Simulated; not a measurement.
Series [Ni(II)(NH3)5X]: gap (eV) at several levels, gas phase, relaxed structures. HOMO and LUMO are taken over both spins. Names give formal oxidation states. The structures are stationary points that may keep the symmetry of their start.

```json
{"species": "[Ni(NCS)(NH3)5]+ (CH15N6NiS⁺)", "state": "triplet", "geometry": "PBE-D4/def2-SVP", "PBE-D4/def2-SVP": "1.75", "r2SCAN-D4/def2-TZVP": "2.47", "B3LYP-D4/6-31G": "4.83", "PBE0-D4/def2-SVP": "4.86", "PBE0-D4/def2-TZVP": "4.67"}
{"species": "[Ni(NCMe)(NH3)5]2+ (C2H18N6Ni²⁺)", "state": "triplet", "geometry": "PBE-D4/def2-SVP", "PBE-D4/def2-SVP": "2.20", "r2SCAN-D4/def2-TZVP": "3.57", "B3LYP-D4/6-31G": "6.22", "PBE0-D4/def2-SVP": "6.93", "PBE0-D4/def2-TZVP": "6.73"}
{"species": "[Ni(dmso-O)(NH3)5]2+ (C2H21N5NiOS²⁺)", "state": "triplet", "geometry": "r2SCAN-D4/def2-SVP", "PBE-D4/def2-SVP": "2.14", "r2SCAN-D4/def2-TZVP": "3.47", "B3LYP-D4/6-31G": "5.98", "PBE0-D4/def2-SVP": "6.70", "PBE0-D4/def2-TZVP": "6.44"}
```

Question: Estimate the column for PBE-D4/def2-TZVP.

Answer: [Ni(NCS)(NH3)5]+ (CH15N6NiS⁺) 1.59; [Ni(NCMe)(NH3)5]2+ (C2H18N6Ni²⁺) 2.11; [Ni(dmso-O)(NH3)5]2+ (C2H21N5NiOS²⁺) 2.02.

Run times: 28 timed runs behind this (inputs of 24 to 31 atoms) took 3.3 s to 4 min of wall time each (median 18 s), on 2 to 4 threads of AMD EPYC 7R13 or Arm Neoverse V1, plus one NVIDIA H100 GPU for 8 of the runs. The hosts and some GPUs were shared, and the program was a development build.
